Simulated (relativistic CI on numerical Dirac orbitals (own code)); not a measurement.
Method of calculation: Dirac-Coulomb-Breit CI, separate exchange-only KLI orbitals for each configuration, model QED, unscaled Slater integrals (own radial code, finite nucleus).

Configuration list (outside the closed core 1s2): 2s²2p², 2s2p³, 2p⁴, 2s²2p3s, 2p³3s, 2s²2p3p, 2p³3p, 2s²2p3d, 2p³3d, 2s2p²3s, 2s2p²3p, 2s2p²3d, 2s²2p4s, 2s²2p4p, 2s²2p4d, 2s²2p4f, 2s²3s², 2s²3s3p, 2s²3s3d, 2s²2p5s, 2s²3p², 2s²2p5p, 2s²2p5d, 2s2p²4s, 2s²2p5f, 2s²2p5g, 2s²3p3d, 2s2p²4p, 2s2p²4d, 2s2p3s², 2s²3d², 2s2p²4f, 2s2p3s3p, 2s2p3s3d, 2s2p3p², 2s2p3p3d. Levels of other configurations are missing.

At this charge energies of transitions that change n are usually good to better than 1 %, and those within a shell (Δn = 0) to a few per cent.

Outline of the computed level scheme of Pa LXXXVI. Lowest level of each configuration: 2s²2p² ³P0 at 0.0 eV; 2s2p³ ³P°2 at 4217.9 eV; 2p⁴ ³P2 at 8605.3 eV; 2s²2p3s ³P°0 at 17230.5 eV; 2s²2p3p ³D1 at 17354.1 eV; 2s2p²3s ⁵P1 at 17637.8 eV; 2s2p²3p ³P°1 at 17774.4 eV; 2s²2p3d ³F°2 at 18585.2 eV; 2s2p²3d ³D1 at 18995.7 eV.

Some strong electric-dipole decays among the lowest 45 levels: 2s²2p3d ³D°1 → 2s²2p² ³P0 (5.0e+15 s⁻¹); 2s2p²3d ³D3 → 2s2p³ ³P°2 (3.6e+15 s⁻¹); 2s²2p3d ³F°3 → 2s²2p² ¹D2 (3.6e+15 s⁻¹); 2s2p²3d ³D2 → 2s2p³ ¹P°1 (3.2e+15 s⁻¹); 2s²2p3d ³P°2 → 2s²2p² ³P1 (3.0e+15 s⁻¹); 2s2p²3p ³P°1 → 2s²2p² ³P0 (1.4e+15 s⁻¹); 2s2p²3p ³D°1 → 2s²2p² ³P0 (1.1e+15 s⁻¹); 2s²2p3s ³P°0 → 2s²2p² ³P1 (7.1e+14 s⁻¹).

LS names give the leading component of a level, which can be under half, so a name can repeat, a term be missing and a line seem to break the LS rules.

Run time: the run behind this took 5.8 s (wall time) on one thread (processor not recorded).
